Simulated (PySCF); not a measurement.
The vertical singlet excitations below were computed for one of the candidates. Level of theory: TDDFT PBE0/def2-SVPD, vertical, gas phase, core orbitals frozen in the response in PySCF 2.14.0, density-fitted response routines. Geometries: GFN2-xTB, one conformer each.

```csv
state,ν̃ (cm⁻¹),f,"main configurations (H = HOMO, L = LUMO)"
S1,42150,0.023,H→L (97%)
S2,42950,0.0017,H→L+1 (96%)
S3,46480,0.098,H→L+2 (83%)
S4,48710,0.065,H→L+3 (89%)
S5,49940,0.0006,"H-2→L (60%), H-1→L+1 (24%)"
S6,51500,0.098,"H→L+5 (43%), H→L+4 (32%)"
S7,51930,0.0025,"H-2→L+1 (38%), H-1→L (36%), H→L+6 (8%)"
S8,51980,0.0012,"H-1→L+1 (32%), H-2→L (20%), H→L+6 (20%)"
```

Question: Which structure fits? All have the formula C6H9NSi.
A. `C1=C[SiH2]N(C2=CC2)C1`
B. `C#C[SiH2][C@H]1CN1C=C`
C. `N#C[C@H]1C=C(C[SiH3])C1`

Answer: B. Its S1 lies at 5.23 eV; the nearest of the others has S1 at 4.40 eV. S1 is HOMO→LUMO (97%). Löwdin shares by element: HOMO carbon 50% or more, nitrogen 31% (atoms not listed hold the other 19%); LUMO carbon 52% or more, silicon 22%, hydrogen 5% or more (atoms not listed hold the other 21%). At the same level the other candidates give, for their lowest levels:
- `C1=C[SiH2]N(C2=CC2)C1`: 4.40 eV (f 0.018); 4.87 eV (f 0.001); 5.21 eV (f 0.004); 5.88 eV (f 0.234); 5.98 eV (f 0.011); T1 4.02 eV; HOMO -5.68, LUMO -0.36 eV
- `N#C[C@H]1C=C(C[SiH3])C1`: 6.36 eV (f 0.009); 6.54 eV (f 0.386); 6.92 eV (f 0.001); 7.04 eV (f 0.029); 7.22 eV (f 0.032); T1 4.25 eV; HOMO -7.42, LUMO -0.27 eV

Conformer computed: `[CH:1]#[C:2][SiH2:3][C@H:4]1[CH2:5][N:6]1[CH:7]=[CH2:8]`: C2–Si3–C4–C5 -175°, C5–N6–C7–C8 -124°.
Triplets come from the Tamm–Dancoff approximation.

Cost: 3 timed runs behind this (TDDFT PBE0/def2-SVPD; inputs of 17 atoms) took 75 s to 1.8 min of wall time each, on one thread of Arm Neoverse N1 or Arm Neoverse V1. The hosts were shared, so the times are rough.
